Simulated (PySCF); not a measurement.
Species: C5H8O2Si.
SMILES with atom numbers: `[SiH3:1][O:2][C:3]1=[CH:4][CH2:5][CH:6]=[CH:7][O:8]1` (hydrogens: H9, H10, H11 on Si1; H12 on C4; H13, H14 on C5; H15 on C6; H16 on C7)

Computed geometry: GFN2-xTB, gas phase.

Problem. Give the optimised bond lengths and angles.

Solution. 
```tsv
bond	length (Å)
Si1–O2	1.643
O2–C3	1.332
C3=C4	1.327
C4–C5	1.504
C5–C6	1.501
C6=C7	1.322
C7–O8	1.368
C3–O8	1.373
Si1–H9, Si1–H10, Si1–H11	1.459
C4–H12	1.076
C5–H13, C5–H14	1.098
C6–H15	1.077
C7–H16	1.080
```

Bonds in one row agree within 0.01 Å and their mean is given. A selection of angles:
```tsv
angle	degrees
O2–Si1–H9	110.8
O2–Si1–H10	97.4
H9–Si1–H10	113.6
H9–Si1–H11	110.1
Si1–O2–C3	125.0
O2–C3–C4	123.7
O2–C3–O8	111.9
C4–C3–O8	124.5
C3–C4–C5	122.5
C3–C4–H12	119.0
C5–C4–H12	118.6
C4–C5–C6	109.5
C4–C5–H13	110.3
C6–C5–H13	110.1
H13–C5–H14	106.4
C5–C6–C7	122.4
C5–C6–H15	117.9
C7–C6–H15	119.7
C6–C7–O8	125.0
C6–C7–H16	124.3
O8–C7–H16	110.7
C3–O8–C7	116.1
```

Dihedral angles: Si1–O2–C3–C4 180° (antiperiplanar); O2–C3–C4–C5 180° (antiperiplanar); C3–C4–C5–C6 0° (synperiplanar); C4–C5–C6–C7 0° (synperiplanar); C5–C6–C7–O8 0° (synperiplanar); C6–C7–O8–C3 0° (synperiplanar); O2–C3–O8–C7 180° (antiperiplanar).

Si1 (oxygen-bound silicon) is distorted tetrahedral (angles from 97.4° to 113.6°). The 8 heavy atoms lie in one plane (0.001 Å rms). The 6-membered ring C3–C4–C5–C6–C7–O8 has internal angles of 109.5° to 125.0°; it is planar, 0.00 Å rms from its mean plane, widest ring torsion 0°. The C–O distances run from 1.332 Å (O2–C3, drawn single) to 1.373 Å (C3–O8, drawn single), a spread of 0.041 Å. O2 (silyl ether oxygen) is bent (angle 125.0°). The C–C distances run from 1.322 Å (C6=C7, drawn double) to 1.504 Å (C4–C5, drawn single), a spread of 0.182 Å.

Point group: Cs (tolerance 0.08 Å). Whether it is a minimum is left open (no frequencies). One conformer, not necessarily the lowest.

Cost: the PBE0/pcSseg-1 NMR shielding run behind this (16 atoms in its input) took 54 s (wall time) on one thread of Arm Neoverse N1, with a peak memory of 0.83 GiB. The host was shared with other jobs, which can slow a run.
